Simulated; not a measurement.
A set of 12 reactions (substitution), with CCSD(T)/CBS values in kJ/mol:

```tsv
reaction	ΔE
`S[SiH2]C[SeH]` + `O=CO` → `O=COC[SiH2]S` + H₂Se	55.1
`C#CCC(=O)O` + `N[AsH][SiH3]` → `C#CN[AsH][SiH3]` + `CC(=O)O`	20.5
`ClC(Cl)C(Cl)(Cl)Cl` + H–F → `FC(Cl)(Cl)Cl` + `ClCCl`	45.7
`C=C1CC1[SiH3]` + H–F → `C=C1CC1F` + SiH₄	101.0
`C=CC(F)S` + `BN` → `BNC(F)S` + `C=C`	34.6
`[F][Al]([F])[O]CC(F)(F)F` + `OBCl` → `FC(F)(F)OBCl` + `C[O][Al]([F])[F]`	58.9
`NC[SiH2][GeH3]` + `PS` → `NCSP` + `[SiH3][GeH3]`	12.5
`CC(=O)[SiH3]` + `OCO` → `O=C([SiH3])OCO` + CH₄	-64.6
`C=CC(=C)[SiH3]` + CH₃NH₂ → `C=C([SiH3])NC` + `C=C`	31.8
`[Se]=C[TeH]` + CH₃NH₂ → `CNC=[Se]` + H₂Te	-54.3
`[SiH3][SiH2]CS` + `[SiH3]S` → `[SiH3]SCS` + `[SiH3][SiH3]`	42.9
`B[CH2][GeH2][CH3]` + `OCO` → `BCOCO` + `[CH3][GeH3]`	98.8
```

Calculated with an electronic-structure code (gas phase, PBE0-D4/def2-TZVP geometries, no zero-point term in ΔE). CBS: MP2 limit from def2 TZ/QZ plus the TZ coupled-cluster correction, frozen cores. This one scheme is used for every species. DFT in def2-TZVPP. B3LYP here is the variant with VWN-RPA as its local correlation; programs differ in this. Elements past krypton have def2 core potentials. For As, Ge, Se, Te outer-core shells are correlated without core-valence functions, which leaves a few kJ/mol of doubt a bond. Scalar relativity is left out up to krypton. One conformer a species, not always the lowest. Close contacts that the SMILES don't draw, and that count in the energies: F···Al 2.03 Å in `[F][Al]([F])[O]CC(F)(F)F`.

Question: Give the mean, mean absolute and largest difference (level minus CCSD(T)/CBS, kJ/mol) for: PBE-D4, r2SCAN-D4, B3LYP-D4, ωB97X-V, PBE, r2SCAN, PBE0, MP2/def2-TZVPP, SCS-MP2/def2-TZVPP, CCSD/def2-TZVPP, CCSD(T)/def2-TZVPP, HF/CBS(def2), MP2/CBS(def2), CCSD/CBS(def2). (An estimate is asked.)

Answer: The calculation gave: 
```
             level   mean  mean absolute  largest
            PBE-D4   -8.8            9.0    -25.7
         r2SCAN-D4   -9.2            9.6    -29.8
          B3LYP-D4  -10.0           10.0    -25.2
           ωB97X-V  -10.2           10.2    -25.4
               PBE  -10.5           10.7    -40.7
            r2SCAN   -9.6           10.0    -33.6
              PBE0   -8.7            9.0    -34.0
    MP2/def2-TZVPP    2.4            4.9     14.0
SCS-MP2/def2-TZVPP   -1.4            2.2     -9.7
   CCSD/def2-TZVPP   -3.6            4.7    -13.9
CCSD(T)/def2-TZVPP   -2.8            3.0     -7.4
      HF/CBS(def2)  -14.9           16.4    -55.5
     MP2/CBS(def2)    5.2            6.1     21.4
    CCSD/CBS(def2)   -0.8            2.5     -6.5
```

The largest T1 diagnostic in the set is 0.016, for `O=CO` (customary mark 0.02).

CCSD(T)/CBS is a level of theory with its own doubt, and the functionals carry their triple-zeta basis error, so these figures describe this set and don't rank the functionals.

Wall-clock times of runs on species here (2 to 14 atoms): PBE-D4/def2-TZVPP single point (44 runs), 0.2 to 14 s each on 2 to 4 threads, plus one NVIDIA H100 GPU for 3 of the runs; B3LYP-D4/def2-TZVPP single point (44 runs), 0.25 to 19 s each on 2 to 4 threads, plus one NVIDIA H100 GPU for 3 of the runs; PBE0-D4/def2-TZVP relaxation (44 runs), 0.76 to 84 s each on 2 to 4 threads, plus one NVIDIA H100 GPU for 4 of the runs; PBE0-D4/def2-TZVP vibrational analysis (31 runs), 1.2 s to 5.2 min each on 2 to 4 threads, plus one NVIDIA H100 GPU for one of the runs. They ran on various AMD EPYC, Arm Neoverse and Intel Xeon processors (where recorded). Some hosts and some GPUs were shared, so the times are rough. The program was a development build.
